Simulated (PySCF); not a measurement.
# A series of derivatives of C#CC[SiH3]

Parent skeleton `[CH:1]#[C:2][CH2:3][SiH3:4]`; one hydrogen on atom 1 is replaced by X. Hydrogens on one atom are averaged.

PySCF 2.14 calculation with shieldings: GIAO PBE0/pcSseg-1 and GFN2-xTB geometry; isolated molecule, equivalent nuclei averaged, non-relativistic, single conformer.

Shifts are taken against calculated references (same method and geometry level): ¹³C, ²⁹Si, ¹H vs TMS.

Parent (X = H): C1 73.3, C2 85.8, C3 -0.5, Si4 -68.4, H(C3) 1.81, H(Si4) 3.98 ppm. Effects are Δδ = δ(X) − δ(H), positive for deshielding.

**Question.** Give Δδ (ppm) for X = CCl3, CH2SiH3, nPr, CH=NMe, isopropenyl, C(S)CH3, CH2CN, CHCl2, CH2Cl.

**Answer.** 
```tsv
X	SMILES	C1	C2	C3	Si4	H(C3)	H(Si4)
CCl3	[SiH3]CC#CC(Cl)(Cl)Cl	+9.6	+19.8	+1.2	-0.1	+0.20	+0.10
CH2SiH3	[SiH3]CC#CC[SiH3]	+8.8	-3.7	+0.6	-0.4	-0.01	-0.04
nPr	CCCC#CC[SiH3]	+13.0	-1.3	+0.6	-1.1	+0.02	+0.00
CH=NMe	C/N=C\C#CC[SiH3]	+5.1	+19.8	+1.7	+0.4	+0.25	+0.05
isopropenyl	C=C(C)C#CC[SiH3]	+14.1	+11.3	+1.7	-1.1	+0.19	-0.01
C(S)CH3	CC(=S)C#CC[SiH3]	+22.3	+34.6	+4.5	+0.1	+0.45	+0.09
CH2CN	N#CCC#CC[SiH3]	-0.4	+3.3	+0.2	-0.4	+0.05	+0.03
CHCl2	[SiH3]CC#CC(Cl)Cl	+8.2	+17.6	+1.2	-0.7	+0.14	+0.06
CH2Cl	[SiH3]CC#CCCl	+8.1	+9.3	+1.2	-1.2	+0.07	+0.04
```

**Question.** Which position responds most, and to which substituents?

**Answer.** C2: from -3.7 ppm with CH2SiH3 to +34.6 ppm with C(S)CH3.

Run times: 10 timed runs behind this (PBE0/pcSseg-1 NMR shielding; inputs of 10 to 19 atoms) took 14 s to 2.1 min of wall time each (median 82 s), on one thread of Arm Neoverse V1 or Intel Xeon at 2.5 GHz (where recorded). Some hosts were shared, so the times are rough.
